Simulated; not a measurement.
Valence configurations of Np (all share [Rn]). Calculated with a radial shooting solver on a logarithmic mesh with Libxc functionals: scalar-relativistic Kohn-Sham, PBE, spin-polarised, spherical densities, point nucleus; open shells are filled with parallel spins first (spin-orbit coupling, left out, can overturn this in heavy ions). Energies are relative to 5f4 6d1 7s2; eigenvalues in eV for spin up.

valence              E (eV)  moment (Bohr magnetons)    e(5f)   e(6d)   e(7p)   e(7s)
5f4 6d1 7s2           0.000                        5   -5.093  -2.648       -  -4.555
5f4 7s2 7p1           1.752                        5   -7.576       -  -2.182  -5.838
5f3 6d2 7s2           3.581                        5   -8.212  -3.575       -  -5.022
5f2 6d3 7s2           9.434                        5  -11.456  -4.487       -  -5.401
5f3.5 6d1 7s2 7p0.5   2.511                        5   -7.926  -3.984  -1.800  -5.478
5f4 6d1.5 7s1.5       0.517                        6   -4.589  -2.480       -  -4.505
5f3.5 6d2 7s1.5       1.859                        6   -6.065  -2.901       -  -4.724
5f3.5 6d2 7s1 7p0.5   2.837                        7   -6.693  -3.496  -1.673  -5.256
5f2.5 6d3 7s1.5       6.188                        6   -9.146  -3.741       -  -5.097
5f3 6d1 7s2 7p1       6.206                        5  -10.869  -5.341  -2.309  -6.362

NIST lists [Rn] 5f4 6d1 7s2 as the ground configuration; this level of theory agrees among the configurations tried. The energies are those of spherical high-spin densities, not of single terms.

Timing: 10 timed runs behind this needed 0.28 to 0.31 s of wall time each (median 0.3 s), on one thread (processor not recorded).
